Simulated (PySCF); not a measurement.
# Polonium: highly charged ions in a basis for the neutral atom

Po¹⁶⁺ [Xe] 4f14, Po¹⁷⁺ [Kr] 4d10 4f14 5s2 5p5. Calculation: PySCF 2.14, in cc-pVDZ-PP with ECP60MDF (4s3p2d, 23 functions); scalar relativity through the core potential. No spin-orbit coupling, so a gap to NIST mixes the basis error with missing relativistic terms.

Changed run: basis of the neutral atom used for a highly charged ion. This setting is unsound on purpose.

```
species  method  sound run (hartree)  changed run (hartree)  converged
  Po¹⁶⁺     UHF              not run             -154.35593        yes
  Po¹⁶⁺  M06-2X              not run             -154.63144        yes
  Po¹⁶⁺     PBE              not run             -154.76370        yes
  Po¹⁷⁺     UHF              not run             -139.11202        yes
  Po¹⁷⁺  M06-2X              not run             -139.35721        yes
  Po¹⁷⁺     PBE              not run             -139.47990        yes
```

Ionisation energy of Po¹⁶⁺:

```
method  changed run (eV)  NIST (eV)
   UHF            414.81   416 ± 21
M06-2X            415.63   416 ± 21
   PBE            415.89   416 ± 21
```

The contracted functions were made for the neutral atom and can be too rigid for a highly charged ion.

Cost: 14 of the runs behind this (PySCF) needed 0.05 to 0.64 s of wall time each (median 0.21 s), on one thread of Arm Neoverse V1. The hosts were shared with other jobs, which can slow a run. Work shared with other runs, such as the integrals, isn't counted.
